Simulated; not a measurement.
One group Y is varied and pulled off as a radical: adamantane-like cage (HSn)3(YSn)O6. Isolated molecules, 0 K electronic values unless said otherwise. Each species was relaxed from one start; no search for lower structures was made at this level. In the def2 sets, heavy atoms carry core potentials. Strings in code marks are SMILES.

These are the program with PBE-D3(BJ)/def2-SVP // B3LYP-D3(BJ)/def2-SVP values and carry that method's errors. All candidates: neutral, multiplicity 1.

* **LUMO**: -2.98 eV
* **HOMO–LUMO gap**: 3.66 eV
* **dipole moment**: 1.60 D

Which member has these values?
(A) adamantane-like cage (HSn)3(vinylSn)O6
(B) adamantane-like cage (HSn)3(trifluoromethylSn)O6
(C) adamantane-like cage (HSn)3(isopropylSn)O6
(D) adamantane-like cage (HSn)3(methylSn)O6

B, adamantane-like cage (HSn)3(trifluoromethylSn)O6. The others give adamantane-like cage (HSn)3(isopropylSn)O6: -2.52 eV, 3.73 eV, 2.18 D; adamantane-like cage (HSn)3(methylSn)O6: -2.57 eV, 3.76 eV, 1.50 D; adamantane-like cage (HSn)3(vinylSn)O6: -2.60 eV, 3.75 eV, 1.48 D
